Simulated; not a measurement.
The numbers below are computed, except where a source is named.
Ra8+, 80 electrons, occupied as [Hg]. Level of theory: scalar-relativistic Kohn-Sham, LDA (Slater exchange, Perdew-Wang correlation), spin-unpolarised, spherical densities, finite nucleus; Fermi nuclear charge, rms radius 5.7211 fm (a radial shooting solver on a logarithmic mesh with Libxc functionals).

Radial electron density D(r) = 4 pi r^2 rho(r):

r (bohr)  D(r) (e/bohr)
0.002064          44.04
0.002753          60.56
0.003672          79.94
0.004858          99.44
0.006479          116.3
0.008642          124.9
0.01153           122.6
0.01525           113.9
0.02034           111.6
0.02713           129.3
0.03618           159.6
0.04826           169.4
0.06386           147.1
0.08517           135.7
0.1136            158.7
0.1515            147.3
0.2005            101.9
0.2674            105.8
0.3566            107.0
0.4756            60.41
0.6344            35.79
0.8394            29.22
1.119             15.98
1.493             5.705
1.991             1.316
2.635            0.1434
3.514          0.004038

D(r) has 4 maxima, at r = 0.00936, 0.0453, 0.125, 0.314 bohr, and minima at 0.0185, 0.0799, 0.224 bohr, inside which lie 1.85, 10.91, 30.11 electrons.

Timing: the run behind this took 1.2 s on one thread (processor not recorded).
